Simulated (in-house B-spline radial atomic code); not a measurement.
Spin-orbit splittings of orbital energies (j = l + 1/2 less j = l - 1/2) and ratios of mean radii (lower j over upper j) along the 67-electron series, configuration [Kr] 4d10 4f14 5s2 5p5. Computed with a B-spline radial code for spherical atoms: Dirac-Hartree-Fock, average of the configuration, finite nuclei.

```json
{"ion": "Pb15+", "Z": "82", "splitting of 4p (eV)": "123.4", "radius ratio of 4p": "0.92248", "splitting of 4d (eV)": "23.373", "radius ratio of 4d": "0.97566", "splitting of 5p (eV)": "28.37", "radius ratio of 5p": "0.93439"}
{"ion": "Bi16+", "Z": "83", "splitting of 4p (eV)": "132.16", "radius ratio of 4p": "0.92072", "splitting of 4d (eV)": "25.035", "radius ratio of 4d": "0.97527", "splitting of 5p (eV)": "31.248", "radius ratio of 5p": "0.93344"}
{"ion": "Po17+", "Z": "84", "splitting of 4p (eV)": "141.46", "radius ratio of 4p": "0.91893", "splitting of 4d (eV)": "26.789", "radius ratio of 4d": "0.97488", "splitting of 5p (eV)": "34.331", "radius ratio of 5p": "0.93241"}
{"ion": "At18+", "Z": "85", "splitting of 4p (eV)": "151.31", "radius ratio of 4p": "0.91709", "splitting of 4d (eV)": "28.639", "radius ratio of 4d": "0.97447", "splitting of 5p (eV)": "37.628", "radius ratio of 5p": "0.93132"}
{"ion": "Rn19+", "Z": "86", "splitting of 4p (eV)": "161.75", "radius ratio of 4p": "0.91522", "splitting of 4d (eV)": "30.587", "radius ratio of 4d": "0.97405", "splitting of 5p (eV)": "41.149", "radius ratio of 5p": "0.93015"}
{"ion": "Fr20+", "Z": "87", "splitting of 4p (eV)": "172.81", "radius ratio of 4p": "0.9133", "splitting of 4d (eV)": "32.637", "radius ratio of 4d": "0.97362", "splitting of 5p (eV)": "44.908", "radius ratio of 5p": "0.92892"}
{"ion": "Ra21+", "Z": "88", "splitting of 4p (eV)": "184.51", "radius ratio of 4p": "0.91134", "splitting of 4d (eV)": "34.793", "radius ratio of 4d": "0.97318", "splitting of 5p (eV)": "48.917", "radius ratio of 5p": "0.92763"}
{"ion": "Ac22+", "Z": "89", "splitting of 4p (eV)": "196.89", "radius ratio of 4p": "0.90933", "splitting of 4d (eV)": "37.057", "radius ratio of 4d": "0.97273", "splitting of 5p (eV)": "53.19", "radius ratio of 5p": "0.92628"}
```

Problem. With what power of Z does the column «splitting of 4p (eV)» change over this range?

Solution. A fit of the logarithm of its size against log Z from Z = 82 to 89 has slope 5.70. An unscreened hydrogenic electron would give 4 at low Z; screening and relativity both raise the apparent power.

Time and hardware: 8 timed runs behind this needed 0.81 to 1.3 s of wall time each (median 1.2 s), on one thread (processor not recorded).
